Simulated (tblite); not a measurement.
Species: C4H6N2O.
SMILES: `CC1=NN=C(C)O1`

Level: GFN2-xTB in tblite, geometry and Hessian alike; calculated harmonic values, unscaled, isolated species. Errors from tens to a few hundred cm⁻¹ against measured bands are possible.

Harmonic wavenumbers (cm⁻¹): 64.2, 70.9, 182.4, 239.8, 319.0, 372.8, 627.8, 657.8, 674.3, 767.6, 948.2, 960.6, 1027.7, 1029.6, 1035.4, 1057.9, 1147.4, 1228.1, 1292.6, 1385.2, 1388.4, 1445.6, 1446.1, 1446.5, 1447.3, 1582.4, 1592.8, 3014.9, 3015.2, 3025.3, 3025.7, 3077.3, 3078.2.

A = 7351, B = 2168, C = 1710 MHz; mass 98.048 u (most abundant isotopes); point group C2v, symmetry number 2.

**Question.** Zero-point energy?

**Answer.** ½Σν̃ = 21838 cm⁻¹ = 261.24 kJ/mol.

**Question.** What is S at 400 K and 1 bar for an ideal gas of classical rigid rotors and harmonic oscillators?

**Answer.** Translation 172.15, rotation 110.32, vibration 97.06: S = 379.5 J/(mol K).

**Question.** And Cp and H(400 K) − H(0)?

**Answer.** Cp = 135.20 J/(mol K), of which vibrations give 101.94 (their classical limit is 33 R = 274.4); H(400 K) − H(0) = 33.35 kJ/mol without the zero-point energy, 20.05 from vibrations.

**Question.** Blend soft modes into free rotors: weight 1/[1 + (100 cm⁻¹/ν̃)⁴] for the oscillator and the rest for a rotor with moment μB/(μ + B), μ = h/(8π²ν), B = 10⁻⁴⁴ kg m². What vibrational entropy results?

**Answer.** 88.18 J/(mol K) in place of 97.06, which changes −T·S at 400 K by +3.55 kJ/mol.

**Question.** Which modes carry the vibrational entropy at 400 K?

**Answer.** 64.2 cm⁻¹: 20.52; 70.9 cm⁻¹: 19.70; 182.4 cm⁻¹: 11.97; 239.8 cm⁻¹: 9.80; 319.0 cm⁻¹: 7.61; 372.8 cm⁻¹: 6.47 J/(mol K); the other 27 give 21.00 together.

**Question.** How do the functions run with temperature in this model?

**Answer.** 
```
 T (K)  S (J/(mol K))  Cp (J/(mol K))  H − H(0) (kJ/mol)  G − H(0) (kJ/mol)  ln q(vib)
    50          221.7            47.2               1.95              -9.13       0.32
   100          258.4            60.0               4.64             -21.21       1.08
298.15          344.1           107.3              20.99             -81.59       4.12
373.15          370.4           128.0              29.82            -108.39       5.24
   500          412.4           159.8              48.13            -158.08       7.16
   750          486.4           204.8              94.15            -270.68      10.92
  1000          549.6           233.5             149.21            -400.39      14.52
```

q(vib) and H(0) count from the zero-point level.

Hindered rotation and anharmonicity are outside this model.
